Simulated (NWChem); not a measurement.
System: C₂H₂O₃; SMILES O=C1OCO1

NWChem printed, in part:

```
             Northwest Computational Chemistry Package (NWChem) 7.3.0
             --------------------------------------------------------

 C2V symmetry detected

                             Geometry "geometry" -> ""
                             -------------------------

 Output coordinates in angstroms (scale by  1.889725989 to convert to a.u.)

  No.       Tag          Charge          X              Y              Z
 ---- ---------------- ---------- -------------- -------------- --------------
    1 O                    8.0000     0.00000000     0.00000000     1.74814689
    2 C                    6.0000     0.00000000     0.00000000     0.57324489
    3 O                    8.0000     0.00000000    -1.00893000    -0.34336911
    4 C                    6.0000     0.00000000     0.00000000    -1.33834311
    5 O                    8.0000     0.00000000     1.00893000    -0.34336911
    6 H                    1.0000    -0.91505400     0.00000000    -1.95034011
    7 H                    1.0000     0.91505400     0.00000000    -1.95034011

 Effective nuclear repulsion energy (a.u.)     177.5700896481

      Symmetry information
      --------------------

 Group name             C2v
 Group number             16
 Group order               4
 No. of unique centers     5

                                 NWChem DFT Module
                                 -----------------

 Summary of "ao basis" -> "ao basis" (spherical)
 ------------------------------------------------------------------------------
       Tag                 Description            Shells   Functions and Types
 ---------------- ------------------------------  ------  ---------------------
 O                          6-31+g*                  8       18   4s3p1d
 C                          6-31+g*                  8       18   4s3p1d
 H                          6-31+g*                  2        2   2s

      Symmetry analysis of basis
      --------------------------

        a1         42
        a2          8
        b1         19
        b2         25

            General Information
            -------------------
          SCF calculation type: DFT
          Wavefunction type:  closed shell.
          No. of atoms     :     7
          No. of electrons :    38
           Alpha electrons :    19
            Beta electrons :    19
          Charge           :     0
          Spin multiplicity:     1
          Use of symmetry is: off; symmetry adaption is: on
          Maximum number of iterations: 150
          AO basis - number of functions:    94
                     number of shells:    44
          Convergence on energy requested:  1.00D-06
          Convergence on density requested:  1.00D-05
          Convergence on gradient requested:  5.00D-04

              XC Information
              --------------
                         B3LYP Method XC Potential
                     Hartree-Fock (Exact) Exchange  0.200
                        Slater Exchange Functional  0.800 local
                    Becke 1988 Exchange Functional  0.720 non-local
              Lee-Yang-Parr Correlation Functional  0.810
                  VWN I RPA Correlation Functional  0.190 local

             Grid Information
             ----------------
          Grid used for XC integration:  medium
          Radial quadrature: Mura-Knowles
          Angular quadrature: Lebedev.
          Tag              B.-S. Rad. Rad. Pts. Rad. Cut. Ang. Pts.
          ---              ---------- --------- --------- ---------
          O                   0.60       49          12.0       434
          C                   0.70       49          11.0       434
          H                   0.35       45          11.0       434
          Grid pruning is: on
          Number of quadrature shells:   335
          Spatial weights used:  Erf1

      Superposition of Atomic Density Guess
      -------------------------------------

 Sum of atomic energies:        -300.59367333

      Non-variational initial energy
      ------------------------------

 Total energy =    -303.124784
 1-e energy   =    -763.634628
 2-e energy   =     282.939754
 HOMO         =      -0.366721
 LUMO         =       0.061975

      Symmetry analysis of molecular orbitals - initial
      -------------------------------------------------

[...]

                                NWChem TDDFT Module
                                -------------------

            General Information
            -------------------
           No. of orbitals :     188
            Alpha orbitals :      94
             Beta orbitals :      94
        Alpha frozen cores :       0
         Beta frozen cores :       0
     Alpha frozen virtuals :       0
      Beta frozen virtuals :       0
         Spin multiplicity :       1
    Number of AO functions :      94
        Use of symmetry is : off
      Symmetry adaption is : on
         Schwarz screening :  0.10D-07

              XC Information
              --------------
                  B3LYP Method XC Potential
              Hartree-Fock (Exact) Exchange   0.20
                 Slater Exchange Functional   0.80 local
             Becke 1988 Exchange Functional   0.72 non-local
       Lee-Yang-Parr Correlation Functional   0.81
           VWN I RPA Correlation Functional   0.19 local

             TDDFT Information
             -----------------
          Calculation type : TDDFT
         Wavefunction type : Restricted singlets & triplets
          No. of electrons :      38
           Alpha electrons :      19
            Beta electrons :      19
              No. of roots :       6
          Max subspacesize :    5200
            Max iterations :     100
               Target root :       1
           Target symmetry : none
      Symmetry restriction : off
                 Algorithm : Optimal
        Davidson threshold :  0.10D-03

    6 smallest eigenvalue differences (eV)
--------------------------------------------------------
  No. Spin  Occ  Vir  Irrep   E(Occ)    E(Vir)   E(Diff)
--------------------------------------------------------
    1    1   19   20 b1       -0.336    -0.005     8.996
    2    1   18   20 b2       -0.340    -0.005     9.101
    3    1   19   21 a2       -0.336     0.008     9.355
    4    1   19   22 a1       -0.336     0.008     9.366
    5    1   18   21 a1       -0.340     0.008     9.460
    6    1   18   22 a2       -0.340     0.008     9.472
--------------------------------------------------------

  Entering Davidson iterations
  Restricted singlet excited states

  Iter   NTrls   NConv    DeltaV     DeltaE      Time
  ----  ------  ------  ---------  ---------  ---------
    1      6       0     0.48E+00   0.10+100        3.3
    2     18       0     0.70E-01   0.58E-01        5.2
    3     30       0     0.71E-01   0.19E-01        5.2
    4     42       0     0.16E-01   0.56E-02        5.2
    5     54       0     0.53E-02   0.18E-03        5.3
    6     66       1     0.19E-02   0.12E-04        5.3
    7     76       1     0.80E-03   0.11E-05        4.6
    8     85       3     0.31E-03   0.16E-06        4.3
    9     91       5     0.12E-03   0.18E-07        3.4
   10     93       6     0.79E-04   0.20E-08        2.2
  ----  ------  ------  ---------  ---------  ---------
  Convergence criterion met

  Ground state a1       -303.072737070185 a.u.

  ----------------------------------------------------------------------------
  Root   1 singlet a2             0.274603013 a.u.                7.4723 eV
  ----------------------------------------------------------------------------
     Transition Moments    X -0.00000   Y  0.00000   Z  0.00000
     Dipole Oscillator Strength                    0.0000000000
     Electric Quadrupole                           0.0000000066
     Magnetic Dipole                               0.0000016056
     Total Oscillator Strength                     0.0000016122

     Occ.   16  b2  ---  Virt.   22  b1  -0.05075 X
     Occ.   18  b2  ---  Virt.   22  b1   0.97049 X
     Occ.   18  b2  ---  Virt.   24  b1  -0.22934 X
  ----------------------------------------------------------------------------
  Root   2 singlet b1             0.295323979 a.u.                8.0362 eV
  ----------------------------------------------------------------------------
     Transition Moments    X  0.30017   Y -0.00000   Z  0.00000
     Dipole Oscillator Strength                    0.0177396213
     Electric Quadrupole                           0.0000001902
     Magnetic Dipole                               0.0000002983
     Total Oscillator Strength                     0.0177401098

     Occ.   19  b1  ---  Virt.   20  a1  -0.97998 X
     Occ.   19  b1  ---  Virt.   23  a1  -0.18027 X
  ----------------------------------------------------------------------------
  Root   3 singlet a2             0.302507135 a.u.                8.2316 eV
  ----------------------------------------------------------------------------
     Transition Moments    X -0.00000   Y  0.00000   Z -0.00000
     Dipole Oscillator Strength                    0.0000000000
     Electric Quadrupole                           0.0000000013
     Magnetic Dipole                               0.0000008672
     Total Oscillator Strength                     0.0000008685

     Occ.   15  b1  ---  Virt.   21  b2  -0.05558 X
     Occ.   19  b1  ---  Virt.   21  b2   0.98838 X
     Occ.   19  b1  ---  Virt.   28  b2  -0.11289 X
  ----------------------------------------------------------------------------
  Root   4 singlet b2             0.304189068 a.u.                8.2774 eV
  ----------------------------------------------------------------------------
     Transition Moments    X  0.00000   Y  0.38140   Z  0.00000
     Dipole Oscillator Strength                    0.0294992051
     Electric Quadrupole                           0.0000000000
     Magnetic Dipole                               0.0000001786
     Total Oscillator Strength                     0.0294993838

[...]
```

Level: B3LYP/6-31+G* (spherical d), full TDDFT. All runs use the structure optimised with PBE0/def2-SVP.

Q: Which NWChem input produces such a log?

A: This is not unique; one that fits is the input that was run:
```
start job
memory heap 200 mb stack 900 mb global 1100 mb
geometry units angstroms noautoz
  O      0.000000     0.000000     1.748346
  C      0.000000     0.000000     0.573444
  O      0.000000    -1.008930    -0.343170
  C      0.000000     0.000000    -1.338144
  O      0.000000     1.008930    -0.343170
  H     -0.915054     0.000000    -1.950141
  H      0.915054     0.000000    -1.950141
end
basis spherical
  * library 6-31+g*
end
dft
  xc b3lyp
  iterations 150
end
tddft
  nroots 6
end
task tddft energy
```
